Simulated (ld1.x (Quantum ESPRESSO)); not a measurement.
**Pseudopotential generation for barium: TM, LDA (PZ), scalar-relativistic.**

Ba (Z = 56), norm-conserving Troullier–Martins (Kleinman–Bylander form), made with ld1.x (Quantum ESPRESSO) 7.5 (LDA (PZ), scalar-relativistic). Core [Kr] 4d10, reference 5s2 5p6 5d0 6s1.75 6p0.25. Waves: 5p (bound): rc 2.75 bohr; 5d (bound, empty): rc 3.50 bohr; 5s (bound): rc 0.70 bohr. Local part: the s channel. Core correction: a·sin(br)/r model core, default radius (core density twice the valence density).

Occupied shells without a wave of their own: 6p, 6s. They enter only through the test configuration that unscreens the potential, and ld1.x also counts them in the model core charge.

All-electron outer shells of the reference configuration (LDA (PZ), scalar-relativistic, ld1.x):

```csv
shell,level (eV),outermost node (bohr),outermost maximum (bohr)
4p,-180.92,0.35,0.65
4d,-89.95,0.32,0.70
5s,-34.10,0.80,1.47
5p,-19.09,0.86,1.67
6s,-3.51,1.96,4.05
5d,-2.36,1.00,2.49
6p,-1.42,2.35,5.34
```

(1) Is a potential produced?

Answers

(1) No. ld1.x (Quantum ESPRESSO) 7.5 stopped with "run_pseudo: Errors in PS-KS equation": the pseudo-atom solver did not find the valence states with the expected number of nodes, which is the usual sign of a ghost state. The 5s radius of 0.70 bohr lies inside the outermost node of the all-electron wave at 0.80 bohr. Before that it printed "Warning: n=1, l=0 expected 0 nodes, found 1".

The calculation behind this lasted 0.89 s of wall time on one thread (processor not recorded).
